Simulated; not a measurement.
Reaction (redistribution): `C[CH](C)[SnH2][CH](C)C` + `C=CCN[SiH3]` → `C[CH](C)[SnH3]` + `C=CCN([SiH3])C(C)C`

Computed with an electronic-structure code on PBE0-D4/def2-TZVP structures; ΔE is electronic, products minus reactants. CCSD(T)/CBS is the MP2 limit (def2-TZVPP, def2-QZVPP) plus CCSD(T) − MP2 in def2-TZVPP, frozen cores. DFT in def2-TZVPP. B3LYP here is the variant with VWN-RPA as its local correlation; programs differ in this. def2 core potentials past Kr. For Sn outer-core shells are correlated without core-valence functions, which leaves a few kJ/mol of doubt a bond. Each species was taken in one conformer, which may not be the lowest.

```json
{"level": "PBE-D4", "ΔE (kJ/mol)": "33.3"}
{"level": "CAM-B3LYP-D4", "ΔE (kJ/mol)": "26.9"}
{"level": "B3LYP", "ΔE (kJ/mol)": "39.6"}
{"level": "r2SCANh", "ΔE (kJ/mol)": "33.7"}
```

**Question.** What does CCSD(T)/CBS give? (An estimate is asked.)

**Answer.** The program gave: +41.2 kJ/mol. The listed levels differ from it by -7.9, -14.3, -1.6, -7.5 kJ/mol.

Largest T1 diagnostic among the species: 0.011.

From BLYP to BHLYP (50 % exact exchange), in def2-TZVPP and without D4, ΔE moves by −9.2 kJ/mol. Leaving LDA and LC-ωPBE aside and taking each functional with its dispersion term where it has one, the values, not all of them listed here, spread over 15.6 kJ/mol, from B97M-V to B2PLYP. LDA lies −20.6 kJ/mol from PBE without D4.

CCSD(T)/CBS has its own doubt, a few kJ/mol and more with outer-core shells, so smaller differences from it don't rank the levels.

Wall times of runs on species here (14 to 23 atoms): LC-wPBE/def2-TZVPP single point (4 runs), 2.6 to 12 s each on 4 threads, plus one NVIDIA H100 GPU for 2 of the runs; PBE0-D4/def2-TZVP vibrational analysis (2 runs), 3.1 to 4.2 min each on 4 threads. They ran on AMD EPYC 7R13 or Arm Neoverse V2 (where recorded). Some hosts and some GPUs were shared with other jobs. The program was a development build.
